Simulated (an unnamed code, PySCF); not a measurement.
C2H2N3, SMILES C1=NC=N[N]1, multiplicity 2. Atoms are numbered in the order given.

```xyz
7

C      0.0000     1.0508     0.3346
N      0.0000     0.0000     1.1638
C      0.0000    -1.0508     0.3346
N      0.0000    -0.6184    -0.9412
N      0.0000     0.6184    -0.9412
H      0.0000     2.1016     0.6126
H      0.0000    -2.1016     0.6126
```
Charge 0, spin multiplicity 2.

The structure is a stationary point at PBE0-D3(BJ)/def2-SVP. The isomer is the one that the SMILES or the coordinates give; other isomers of the formula were not compared.

Two levels are set side by side: PBE-D3(BJ)/def2-SVP (unnamed code) and PBE0-D3(BJ)/def2-SVP (PySCF). Each level has its own optimised geometry; the coordinates shown are those of the second. Differences are taken from unrounded values.

```csv
quantity,PBE0-D3(BJ),PBE-D3(BJ),PBE-D3(BJ) minus PBE0-D3(BJ)
mean bond length (Å),1.255,1.267,0.013
bond C1–N2 (Å),1.339,1.351,0.012
bond C1–N5 (Å),1.347,1.363,0.016
bond N2–C3 (Å),1.339,1.351,0.012
bond C3–N4 (Å),1.347,1.363,0.016
bond N4–N5 (Å),1.237,1.252,0.016
bond C1–H6 (Å),1.087,1.095,0.008
bond C3–H7 (Å),1.087,1.095,0.008
```

GGA bonds tend to be longer and softer than those of functionals with exact exchange. Differences between two approximate levels are no errors against the true value.
